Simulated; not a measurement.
Values are calculated unless marked as measured or tabulated.
All-electron atom: Ds in [Rn] 5f14 6d9 7s1 (a chosen configuration; the ground configuration is not known). Code: a radial shooting solver on a logarithmic mesh with Libxc functionals. Model: non-relativistic Kohn-Sham, LDA (Slater exchange, VWN5 correlation), spin-unpolarised, spherical densities, point nucleus; relativity is left out, which matters for an element this heavy.

Unscreened Slater integrals over Kohn-Sham orbitals (hartree). Empty in this configuration: 7p.

integral       value
F0(7s,7s)    0.24648
F0(7s,6d)    0.30092
G2(7s,6d)   0.054312
F0(7s,6p)    0.31214
G1(7s,6p)   0.015457
F0(7s,6s)    0.31424
G0(7s,6s)  0.0094463
F0(7s,7p)    0.19889
G1(7s,7p)    0.11794
F0(6d,6d)    0.49050
F2(6d,6d)    0.25571
F4(6d,6d)    0.16954
F0(6d,6p)    0.56089
F2(6d,6p)    0.28103
G1(6d,6p)    0.33589
G3(6d,6p)    0.20952
F0(6d,6s)    0.57613
G2(6d,6s)    0.23673
F0(6d,7p)    0.22154
F2(6d,7p)   0.055278
G1(6d,7p)   0.022834
G3(6d,7p)   0.017461
F0(6p,6p)    0.67601
F2(6p,6p)    0.37038
F0(6p,6s)    0.70506
G1(6p,6s)    0.48964
F0(6p,7p)    0.22577
F2(6p,7p)   0.036081
G0(6p,7p)  0.0046829
G2(6p,7p)  0.0063787
F0(6s,6s)    0.73919
F0(6s,7p)    0.22662
G1(6s,7p)  0.0069329
F0(7p,7p)    0.17175
F2(7p,7p)   0.088518

Derived for the open shells (J is the average intra-shell exchange parameter used in DFT+U). 6d: Racah B = F2/49 - 5 F4/441 = 0.003296 hartree, C = 35 F4/441 = 0.01346 hartree, C/B = 4.08, F4/F2 = 0.663, J = (F2 + F4)/14 = 0.03038 hartree.

The calculation behind this took 0.22 s of wall time on one thread (processor not recorded).
